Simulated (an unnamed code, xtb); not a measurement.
One start, two levels: Li3O, start arrangement: rhombus, atoms in the order Li-O-Li-Li.

```xyz
4

Li    -1.0892     0.1976     0.3004
O     -0.1053     1.4683    -1.3477
Li     1.0892    -0.1976    -0.3004
Li     0.1053    -1.4683     1.3477
```
Charge 0, spin multiplicity 2.

With GFN2-xTB as run in xtb 6.7.1 the first stationary point (minimum) lies 338.7 kJ/mol below the start; the atoms rearrange to a network that is planar, 5 bonds (2 Li with 2 neighbours, 1 Li with 3 neighbours, 1 O with 3 neighbours); point group C2v.

Problem. What does r2SCAN0/def2-TZVP, unrestricted in the unnamed code give from the same start?

Solution. A different structure: the first stationary point (minimum) lies 447.7 kJ/mol below the start; the atoms rearrange to a network that is planar, 6 bonds (3 Li with 3 neighbours, 1 O with 3 neighbours); point group D3h.
Bonds (Å): Li1–O2 1.669, Li1–Li3 2.894, Li1–Li4 2.890, O2–Li3 1.669, O2–Li4 1.669, Li3–Li4 2.890; angles (°): O2–Li1–Li3 29.9, O2–Li1–Li4 30.1, Li3–Li1–Li4 59.9, Li1–O2–Li3 120.2, Li1–O2–Li4 119.9, Li3–O2–Li4 119.9, Li1–Li3–O2 29.9, Li1–Li3–Li4 59.9, O2–Li3–Li4 30.1, Li1–Li4–O2 30.1, Li1–Li4–Li3 60.1, O2–Li4–Li3 30.1. The multiplicity was held at 2; other spin states were not compared, and one may lie lower.
GFN2-xTB: This xTB method has no spin polarisation; the multiplicity only sets the occupations.
r2SCAN0: <S²> = 0.75. Bonds are judged by distance (1.2 times the sum of covalent radii, 1.32 for bridging hydrogen, 1.5 where pieces are held stiffly; atoms across a flat four-ring of two O, N, S or halogen bridges, and doubly bridged s-block atoms, are not joined).
